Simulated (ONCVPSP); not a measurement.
Logarithmic derivatives: zinc (Zn), ONCV

ONCVPSP 4.0.1 input, shortened (lines: element, Z, core and valence counts, functional; n l f; lmax; l rc ep ncon nbas qcut; lloc lpopt rc5 dvloc0; l nproj debl; icmod fcfact rcfact), PBE, scalar-relativistic:

```
  Zn 30.00    3    3        4      upf
    1    0    2.00
    2    0    2.00
    2    1    6.00
    3    0    2.00
    3    1    6.00
    3    2    9.00
    2
    0    0.90    0.00    3    7   10.90
    1    0.75    0.00    4    7   12.20
    2    0.95    0.00    4    9   19.00
    4    5    0.55    0.00
    0    1    2.50
    1    2    2.10
    2    1    1.00
    3    5.00    1.10
```

In the p channel the program set the typed energies aside and used -4.596, 0.250 Ha.

The phase is arctan(r·R′/R) of the radial function R(r), unwrapped; energies in Ha, scanned from -8 to 5 Ha. A pole is an energy at which the radial function vanishes at the test radius. The pseudo phase is shifted by a multiple of π to meet the all-electron one at the reference energy, and phase errors are pseudo minus all-electron; the curves can meet again beyond the range given. Levels narrower than the energy grid can be missing from the lists of poles.

| channel | radius (bohr) | reference energy (Ha) | poles, all-electron | poles, pseudo | unbroken range about the reference energy with phases within 0.05 rad | phase error 1 Ha above the reference energy (rad) |
| --- | --- | --- | --- | --- | --- | --- |
| s | 0.91 | -6.29 | -3.24 | -3.49, 2.73 | below -2.0 | -0.002 |
| p | 0.76 | -4.60 | 2.42 | 2.42 | the whole range | +0.000 |
| d | 0.96 | -1.86 | 0.37 | 0.40 | below 4.1 | +0.001 |

Note: no bound ghost flagged; GHOST(+) flagged for s at 25.1 eV.

Phases in the p channel:

| E (Ha) | all-electron | pseudo |
| --- | --- | --- |
| -7.96 | -0.100 | -0.100 |
| -7.24 | -0.385 | -0.385 |
| -6.52 | -0.640 | -0.640 |
| -5.80 | -0.847 | -0.847 |
| -5.08 | -1.005 | -1.005 |
| -4.36 | -1.125 | -1.125 |
| -3.64 | -1.218 | -1.218 |
| -2.92 | -1.291 | -1.291 |
| -2.20 | -1.350 | -1.350 |
| -1.48 | -1.399 | -1.399 |
| -0.76 | -1.440 | -1.440 |
| -0.04 | -1.475 | -1.475 |
| 0.68 | -1.507 | -1.507 |
| 1.40 | -1.535 | -1.535 |
| 2.12 | -1.560 | -1.560 |
| 2.84 | -1.584 | -1.584 |
| 3.56 | -1.607 | -1.607 |
| 4.28 | -1.629 | -1.629 |
| 5.00 | -1.650 | -1.650 |

Timing: the ONCVPSP run behind this needed 4.6 s (wall time) on one thread (processor not recorded).
